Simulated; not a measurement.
Values are calculated unless marked as measured or tabulated.
Correlation energies from several functionals, in hartree. Species: No [Rn] 5f14 7s2; K [Ar] 4s1; K [Ar] 4s1; He+ 1s1; Rf2+ [Rn] 5f14 7s2. Level of theory: non-relativistic Kohn-Sham, LDA (Slater exchange, Perdew-Wang correlation), spin-polarised, spherical densities, point nucleus (a radial shooting solver on a logarithmic mesh with Libxc functionals). Every spin shell is full or empty, so the densities are truly spherical. Functionals are evaluated on that one density, not self-consistently.

functional       No         K         K         He+     Rf2+
PW92        -10.973   -1.4887   -1.4887   -0.029195  -11.119
VWN5        -11.016   -1.4955   -1.4955   -0.029137  -11.162
Wigner      -5.5280  -0.94794  -0.94794           0  -5.5508
Chachiyo    -10.863   -1.4626   -1.4626   -0.028974  -11.010
PBE         -6.6134  -0.72985  -0.72985  -0.0060890  -6.6918
PBEsol      -7.3617  -0.84865  -0.84865  -0.0083597  -7.4482
LYP         -5.6516  -0.78206  -0.78206           0  -5.7082
P86         -7.4041  -0.83301  -0.83301   0.0022520  -7.4923
AM05        -10.394   -1.3532   -1.3532   -0.025502  -10.537
OP (B88)    -5.5659  -0.75285  -0.75285           0  -5.6239
TPSS        -6.6107  -0.73259  -0.73259           0  -6.6892
SCAN        -6.6909  -0.72315  -0.72315           0  -6.7694
r2SCAN      -6.6972  -0.73016  -0.73016           0  -6.7722
Tao-Mo      -6.4948  -0.67431  -0.67431           0  -6.5746

Timing: 5 timed runs behind this took 0.1 to 0.51 s of wall time each (median 0.22 s), on one thread (processor not recorded).
